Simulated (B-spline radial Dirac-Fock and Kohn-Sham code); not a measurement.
Core and valence levels of Bh⁷²⁺

System: bohrium as Bh⁷²⁺, configuration 1s2 2s2 2p6 3s2 3p6 3d10 4s2 4p5 (predicted ground configuration); nuclear rms radius 5.9733 fm (A = 270).

Input file task.json (cfg lists n, l and occupation; rrms is the nuclear radius in fm):

```json
{"items": [{
  "Z": 107,
  "q": 72,
  "cfg": [[1, 0, 2], [2, 0, 2], [2, 1, 6], [3, 0, 2], [3, 1, 6], [3, 2, 10], [4, 0, 2], [4, 1, 5]],
  "A": 270,
  "rrms": 5.9733,
  "do": ["binding"]
}]}
```

Command: `python xray_run.py task.json out`

Model: ΔSCF Dirac-Fock with Breit, self-energy and vacuum polarisation, finite nucleus, configuration average. Program: an atomic code on a B-spline grid. Correlation energy is missing from these numbers. Energies are counted from the vacuum level. Subshells whose hole state is unreliable or did not converge are left out.

All terms are in eV, carry their sign (relaxation lowers the binding energy) and add up to the binding energy; ⟨r⟩ is the mean radius of the orbital in the initial state.

| subshell | −ε (Koopmans) | relaxation | Gaunt | retardation | self-energy | vacuum polarisation | binding energy | ⟨r⟩ (bohr) |
| --- | --- | --- | --- | --- | --- | --- | --- | --- |
| K | 175100.9 | -74.45 | -921.91 | 90.16 | -655.35 | 210.16 | 173749.5 | 0.011 |
| L1 | 38867.5 | -27.59 | -125.73 | 10.75 | -121.04 | 38.68 | 38642.6 | 0.044 |
| L2 | 37849.7 | -34.24 | -204.29 | 15.57 | -22.27 | 8.10 | 37612.6 | 0.035 |
| M1 | 13700.2 | -6.07 | -29.74 | 2.97 | -29.14 | 9.58 | 13647.8 | 0.114 |
| M2 | 13241.9 | -7.27 | -46.02 | 3.03 | -6.27 | 2.26 | 13187.6 | 0.106 |
| M4 | 10461.9 | -7.02 | -20.32 | 2.12 | 1.38 | -0.37 | 10437.6 | 0.108 |
| M5 | 10078.9 | -6.16 | -14.81 | 2.33 | 0.49 | -0.33 | 10060.4 | 0.114 |
| N1 | 6594.6 | -0.78 | -10.43 | 1.20 | -9.87 | 3.26 | 6577.9 | 0.229 |
| N2,3 | 5893.4 | -0.75 | -11.19 | 2.18 | -1.53 | 0.19 | 5882.3 | 0.253 |

For the deepest level, K (1s), the Breit terms make up -0.479 % of the binding energy, QED -0.256 % and orbital relaxation -0.043 %.

Spin-orbit splittings: 3d 377.2 eV.

Going to the tabulated ground configuration of the next ion removes an electron from N2,3 (4p), computed at 5882.3 eV. NIST lists 5640 ± 70 eV as the ionisation energy of this species (theoretical), -242.26 eV from the computed value. Where a p, d or f shell is open in either ion the computed value averages over both j values and all terms, while the table refers to the lowest levels; that difference holds spin-orbit splitting (largest in heavy or highly charged ions), term energies where several electrons share open shells, and correlation, and it can reach 10 % or more.
